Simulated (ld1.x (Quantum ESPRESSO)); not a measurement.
# Building the RRKJ potential for lithium (Li) (LDA (PZ), scalar-relativistic).

```json
{
 "Element": "Li (Z = 3)",
 "Generator": "ld1.x (Quantum ESPRESSO) 7.5",
 "Type": "norm-conserving RRKJ (Kleinman–Bylander form)",
 "Functional": "LDA (PZ)",
 "Relativity": "scalar-relativistic",
 "Frozen core": "[He]",
 "Valence charge": "1",
 "Reference configuration": "2s0.75 2p0.25",
 "Partial waves": "2s (bound): rc 2.40 bohr; 2p (bound): rc 4.20 bohr",
 "Local potential": "the p channel",
 "Core correction": "none"
}
```

All-electron outer shells of the reference configuration (LDA (PZ), scalar-relativistic, ld1.x):

| shell | level (eV) | outermost node (bohr) | outermost maximum (bohr) |
| --- | --- | --- | --- |
| 1s | -51.48 | – | 0.36 |
| 2s | -3.01 | 0.84 | 3.12 |
| 2p | -1.26 | – | 3.86 |

Question: Does this generation succeed?

Answer: No. ld1.x (Quantum ESPRESSO) 7.5 stopped with "compute_chi: n is too large": the Bessel-function wave could not be built (negative determinant in compute_phi), and the routine for χ then failed on it.

Timing: the calculation behind this lasted 0.05 s of wall time on one thread (processor not recorded).
